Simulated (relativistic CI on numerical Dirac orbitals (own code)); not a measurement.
# Inner-shell lines of La²¹⁺

Method of calculation: Dirac-Coulomb-Breit CI, KLI orbitals optimised for each configuration, a model potential for QED, valence Slater integrals scaled by 0.85 (own radial code, finite nucleus).

Configurations in the expansion (outside the closed core [Ar] 4s2 4p6): 3d10, 3d9 4f, 3d9 5p, 3d9 5f. Levels of other configurations are missing.

The table holds the strongest lines. The upper levels have an inner-shell vacancy. Auger decay, open to those above the ionisation limit, is not computed, and radiative decays to configurations outside the model are missing too. Absolute energies can be off by a few tenths of a per cent, so close lines can change order. LS names give the leading component, which can be well under half, for lower levels too. Brackets number the levels in order of energy.

| λ (Å) | Upper | Lower | A (s⁻¹) | gA (s⁻¹) |
| --- | --- | --- | --- | --- |
| 13.4626 | 3d9 4f 3P°_1 [3] | 3d10 1S_0 [1] | 1.41e+11 | 4.23e+11 |
| 13.3388 | 3d9 4f 3D°_1 [13] | 3d10 1S_0 [1] | 1.23e+13 | 3.68e+13 |
| 13.0491 | 3d9 4f 1P°_1 [21] | 3d10 1S_0 [1] | 5.58e+13 | 1.67e+14 |
| 12.0831 | 3d9 5p 1P°_1 [26] | 3d10 1S_0 [1] | 3.90e+11 | 1.17e+12 |
| 11.9751 | 3d9 5p 3D°_1 [29] | 3d10 1S_0 [1] | 3.60e+11 | 1.08e+12 |
| 11.8857 | 3d9 5p 3D°_1 [31] | 3d10 1S_0 [1] | 4.47e+10 | 1.34e+11 |
| 11.1224 | 3d9 5f 3P°_1 [35] | 3d10 1S_0 [1] | 6.07e+10 | 1.82e+11 |
| 11.0758 | 3d9 5f 3D°_1 [45] | 3d10 1S_0 [1] | 1.36e+13 | 4.09e+13 |
| 10.9092 | 3d9 5f 1P°_1 [53] | 3d10 1S_0 [1] | 2.33e+13 | 6.99e+13 |

The run behind this needed 0.37 s of wall time on one thread (processor not recorded).
